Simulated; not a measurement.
Input for the program:
Input:
```yaml
crystal:
  periodic: [false, false, false]
  atoms:
    - {symbol: F, position_ang: [-1.24683535, 0.25242514, 0.11009263]}
    - {symbol: B, position_ang: [0.20092821, -0.49119948, -0.30936392]}
    - {symbol: O, position_ang: [1.27710964, 0.02302140, 0.06949823]}
basis:
  gaussian:
    orbitals: cc-pVDZ
total_charge: -1
magnetization: {spin_polarized: true, initial_magnetization: 1}
correlation: {method: mp2, electrons: outside_noble_gas}
accuracy: high
```

Predict the MP2 correlation energy from MP2/cc-pVDZ.

-0.4472 Eh

Estimate the total energy that MP2/cc-pVDZ returns for this input.

-199.469127 Ha

What number of basis functions does MP2/cc-pVDZ give?

42

What SCF-reference <S^2> does MP2/cc-pVDZ give?

0.765

A gas-phase anion may not be bound at this level; its values then depend on the basis.
